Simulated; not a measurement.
All-electron atom: Ho in [Kr] 4d10 4f11 5s2 5p5.75 6s2 6p0.25 (fractional occupations, a model configuration).

Method: Dirac Kohn-Sham, XLYP, spin-unpolarised, spherical densities, finite nucleus; open shells fill j = l - 1/2 first; Fermi nuclear charge, rms radius 5.2022 fm; computed with a radial shooting solver on a logarithmic mesh with Libxc functionals.

Energy parts (hartree):
total: -12628.7712
kinetic: 13893.4410
electron-nucleus: -31186.4303
Hartree: 4937.6282
exchange-correlation: -273.4101

Orbitals (lengths in bohr, moments of r in powers of bohr):
orbital	occ.	eigenvalue (hartree)	<r^4>	<1/r>	<r>	small-component weight
1s1/2	2	-2037.199	9.255e-07	76.04	0.02074	6.27e-02
2s1/2	2	-340.6118	0.0001441	18.25	0.08753	1.40e-02
2p1/2	2	-324.2377	0.00008838	18.23	0.07289	1.40e-02
2p3/2	4	-292.7317	0.0001195	15.89	0.08006	1.29e-02
3s1/2	2	-76.09249	0.005498	6.674	0.2294	4.48e-03
3p1/2	2	-68.91866	0.004948	6.591	0.2191	4.43e-03
3p3/2	4	-62.33884	0.006194	5.993	0.2326	4.11e-03
3d3/2	4	-50.02187	0.004385	5.877	0.2053	3.99e-03
3d5/2	6	-48.58407	0.004699	5.730	0.2095	3.90e-03
4s1/2	2	-15.05714	0.1348	2.791	0.5188	1.44e-03
4p1/2	2	-12.20806	0.1519	2.683	0.5285	1.36e-03
4p3/2	4	-10.73180	0.1908	2.476	0.5597	1.24e-03
4d3/2	4	-6.03873	0.2684	2.255	0.5903	1.06e-03
4d5/2	6	-5.77100	0.2892	2.204	0.6014	1.03e-03
5s1/2	2	-1.89298	5.052	1.046	1.275	2.92e-04
5p1/2	2	-1.12441	8.901	0.9157	1.441	2.28e-04
5p3/2	3.75	-0.93856	12.10	0.8415	1.552	1.97e-04
4f5/2	6	-0.17792	3.558	1.615	0.8398	6.04e-04
6s1/2	2	-0.15232	505.1	0.3215	3.926	3.01e-05
4f7/2	5	-0.14200	4.339	1.586	0.8615	5.88e-04
5d3/2	0	-0.06555	375.0	0.4428	3.095	5.48e-05
5d5/2	0	-0.05713	475.0	0.4217	3.262	4.97e-05
6p1/2	0.25	-0.05389	2295	0.2274	5.552	1.44e-05
6p3/2	0	-0.04488	3212	0.2083	6.047	1.22e-05

The highest occupied level is 6p1/2 at -1.466 eV. The configuration is held as typed, so some empty levels lie below it. Summed over all electrons, <r^2> = 81.88 bohr^2, which gives a Langevin (diamagnetic) susceptibility term of -64.8 x 10^-6 cm^3/mol. The density falls to 0.001 e/bohr^3 at r = 5.18 bohr.

Timing: the calculation behind this needed 0.2 s of wall time on one thread (processor not recorded).
